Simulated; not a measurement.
C2H7BOSe. Total charge 0; spin multiplicity 1. The bonds changed during the relaxation, so this is another structure than the one it started from.

```xyz
12

B     1.645    0.270    0.873
C     0.243    0.396    0.242
Se    0.554   -1.603    1.061
O     0.049    0.373   -1.078
C    -1.281    0.137   -1.501
H     1.814    0.723    1.966
H     2.563    0.053    0.138
H    -0.622    0.738    0.816
H    -0.113   -1.315    2.338
H    -1.306    0.292   -2.578
H    -1.570   -0.893   -1.265
H    -1.974    0.830   -1.012
```

(1) List the harmonic frequencies (cm⁻¹, unscaled) at PBE0-D4/def2-TZVP. (Estimate.)

(2) Is this a minimum?

(3) Give the ideal-gas thermochemistry at 298.15 K and 1 bar (rigid rotor, harmonic oscillator; point group C1, symmetry number 1).

(4) And at 400, 500, 600, 800 and 1000 K?

(5) Rotational constants (cm⁻¹)?

Answers

(1) The calculation gave: 109, 148, 227, 274, 348, 371, 465, 493, 641, 768, 788, 920, 972, 1025, 1065, 1172, 1177, 1210, 1300, 1409, 1480, 1485, 1493, 2441, 2573, 2660, 3027, 3091, 3097, 3165.

(2) Yes, all 30 modes are real.

(3) Zero-point energy 235.6 kJ/mol; H(298) − E = 256.3 kJ/mol; entropy 345.3 J/(mol·K), of which translation 170.2, rotation 114.0, vibration 61.0; G(298) − E = 153.3 kJ/mol.

(4) 
```
T (K)  H − E (kJ/mol)  S (J/mol/K)  G − E (kJ/mol)
  400           268.6        380.7           116.3
  500           282.9        412.6            76.6
  600           299.2        442.1            33.9
  800           336.0        494.9           -60.0
 1000           377.2        540.9          -163.6
```

(5) 0.2042, 0.06412, 0.05247.

Wall times of runs on this molecule (12 atoms): PBE0-D4/def2-TZVP relaxation, 16 s; PBE0-D4/def2-TZVP vibrational analysis, 90 s. They ran on 4 threads of AMD EPYC 9R45. The hosts were shared, so the times are rough. The program was a development build.
